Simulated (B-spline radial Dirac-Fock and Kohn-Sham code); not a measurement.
# The N7-O45O45 Auger spectrum of Ra⁵⁺

System: Ra⁵⁺ in the configuration [Xe] 4f14 5d10 6s2 6p3.

These are calculated numbers from a B-spline atomic structure program; the model is relaxed Dirac-Fock hole states (ΔSCF) with Breit and QED corrections and a finite nucleus. The two-hole levels come from diagonalising the Coulomb interaction among the jj configurations; intensities are independent-particle Coulomb rates. Kinetic energies are from the vacuum level. Correlation and solid-state effects are left out. Open outer shells are spectators and are not coupled to the holes.

| kinetic energy (eV) | J | leading jj holes (weight) | leading LS term (weight) | intensity (%) |
| --- | --- | --- | --- | --- |
| 51.18 | 0 | O4O4 (0.93) | ¹S0 (0.66) | 6.9 |
| 56.25 | 2 | O4O4 (0.96) | ³F2 (0.48) | 2.2 |
| 59.98 | 4 | O4O5 (0.97) | ¹G4 (0.92) | 31.0 |
| 60.47 | 1 | O4O5 (1.00) | ³P1 (1.00) | 5.7 |
| 61.36 | 2 | O4O5 (0.95) | ³P2 (0.51) | 7.7 |
| 63.07 | 3 | O4O5 (1.00) | ³F3 (1.00) | 5.7 |
| 63.38 | 0 | O5O5 (0.93) | ³P0 (0.66) | 9.1 |
| 66.68 | 2 | O5O5 (0.99) | ¹D2 (0.49) | 17.5 |
| 68.41 | 4 | O5O5 (0.97) | ³F4 (0.92) | 14.3 |

The strongest line, by its leading LS label ¹G4, lies at 59.98 eV. The mean weight of the leading component is 0.97 in jj and 0.74 in LS coupling, so jj labels describe these levels better.

Run: 59 s of CPU time on 1 thread of Neoverse-V1 (shared host), peak memory 0.63 GiB.
